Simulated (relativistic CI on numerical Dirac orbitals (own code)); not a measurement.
Slater and spin-orbit integrals, Mt LXI

These numbers are calculated, not measured: Dirac-Coulomb-Breit CI, separate exchange-only KLI orbitals for each configuration, model QED, unscaled Slater integrals (own radial code, finite nucleus).

Slater integrals F^k, G^k are unscaled and averaged over j, outside the closed core [Ar] 3d10; ζ comes from projecting the Hamiltonian with its Breit term on Σ l·s of the shell.

- 4s2.4p6.4d10.4f3: F^2(4f,4f) = 459970, F^4(4f,4f) = 302560, F^6(4f,4f) = 222190, ζ(4f) = 89389 cm⁻¹; <r>(4f) = 0.2328, <r^2>(4f) = 0.06133 (bohr units).
- 4s2.4p6.4d9.4f4: ζ(4d) = 404700, F^2(4f,4f) = 459400, F^4(4f,4f) = 302160, F^6(4f,4f) = 221890, F^2(4d,4f) = 396600, F^4(4d,4f) = 256740, G^1(4d,4f) = 387170, G^3(4d,4f) = 272410, G^5(4d,4f) = 201800, ζ(4f) = 88905 cm⁻¹; <r>(4d) = 0.2534, <r^2>(4d) = 0.07366, <r>(4f) = 0.2331, <r^2>(4f) = 0.06146 (bohr units).
- 4s2.4p6.4d10.4f2.5s: F^2(4f,4f) = 462280, F^4(4f,4f) = 304160, F^6(4f,4f) = 223390, ζ(4f) = 90453, G^3(4f,5s) = 62035 cm⁻¹; <r>(4f) = 0.2318, <r^2>(4f) = 0.06079, <r>(5s) = 0.4052, <r^2>(5s) = 0.1839 (bohr units).

Averages of the first 10 configurations, taken without configuration mixing, which lowers the lowest level and can move excited configurations by several eV; other configurations of the list can lie among them:

```json
{"Configuration": "4s2.4p6.4d10.4f3", "Parity": "odd", "States": "364", "Average energy above the lowest level (eV)": "78.1"}
{"Configuration": "4s2.4p6.4d9.4f4", "Parity": "even", "States": "10010", "Average energy above the lowest level (eV)": "552.2"}
{"Configuration": "4s2.4p6.4d10.4f2.5s", "Parity": "even", "States": "182", "Average energy above the lowest level (eV)": "762.0"}
{"Configuration": "4s2.4p5.4d10.4f4", "Parity": "odd", "States": "6006", "Average energy above the lowest level (eV)": "1217.5"}
{"Configuration": "4s2.4p6.4d10.4f2.5p", "Parity": "odd", "States": "546", "Average energy above the lowest level (eV)": "1065.6"}
{"Configuration": "4s2.4p6.4d10.4f.5s2", "Parity": "odd", "States": "14", "Average energy above the lowest level (eV)": "1465.6"}
{"Configuration": "4s.4p6.4d10.4f4", "Parity": "even", "States": "2002", "Average energy above the lowest level (eV)": "1926.2"}
{"Configuration": "4s2.4p6.4d9.4f3.5s", "Parity": "odd", "States": "7280", "Average energy above the lowest level (eV)": "1230.9"}
{"Configuration": "4s2.4p6.4d10.4f.5s.5p", "Parity": "even", "States": "168", "Average energy above the lowest level (eV)": "1764.4"}
{"Configuration": "4s2.4p6.4d10.4f2.5d", "Parity": "even", "States": "910", "Average energy above the lowest level (eV)": "1355.6"}
```

Cost: the run behind this needed 3.3 s of wall time on one thread (processor not recorded).
